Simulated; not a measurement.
Values are calculated unless marked as measured or tabulated.
Species: Es2+. Configuration: [Rn] 5f9 7s2 (not the ground configuration). Level of theory: scalar-relativistic Kohn-Sham, r2SCAN, spin-unpolarised, spherical densities, finite nucleus; meta-GGA in the generalised Kohn-Sham scheme; Fermi nuclear charge, rms radius 5.85 fm (estimated from 0.836 A^(1/3) + 0.57 fm) (a radial shooting solver on a logarithmic mesh with Libxc functionals).

Normalised radial functions P(r) = r R(r), r in bohr:

```
   r/bohr * 5s, o 5d, + 6p (the largest magnitude, 1.5, reaches the edge; | marks zero, & curves that meet)
 0.002406                             &    *
 0.003287                             &     *
 0.004491                             o+    *
 0.006135                             o+   *
 0.008381                             o+  *
  0.01145                             o &
  0.01577                           * |o +
  0.02154                       *     | o+
  0.02943                    *        |  &
   0.0402                      *      | +  o
  0.05493                            *+       o
  0.07504                          +  |        *o
   0.1025                        +    |       o   *
     0.14                           + o *
   0.1913               *   o         |   +
   0.2614              *o             |     +
   0.3571                          o +|     *
   0.4878                    +        |              o           *
   0.6665                       +     |                       o*
   0.9105                             |      +   *       o
    1.244                             | *      o       +
    1.699                             * o            +
    2.322                             &       +
    3.172                             &  +
    4.333                             &
    5.919                             &
    8.087                             &
```

5s: eigenvalue -453.83 eV, 4 radial nodes at r = 0.0134, 0.0563, 0.146, 0.330 bohr, <r> = 0.579 bohr, 90 % of the charge inside 0.816 bohr. 5d: eigenvalue -163.53 eV, 2 radial nodes at r = 0.141, 0.379 bohr, <r> = 0.755 bohr, 90 % of the charge inside 1.09 bohr. 6p: eigenvalue -49.160 eV, 4 radial nodes at r = 0.0539, 0.153, 0.347, 0.771 bohr, <r> = 1.55 bohr, 90 % of the charge inside 2.22 bohr.

The calculation behind this took 0.16 s of wall time on one thread (processor not recorded).
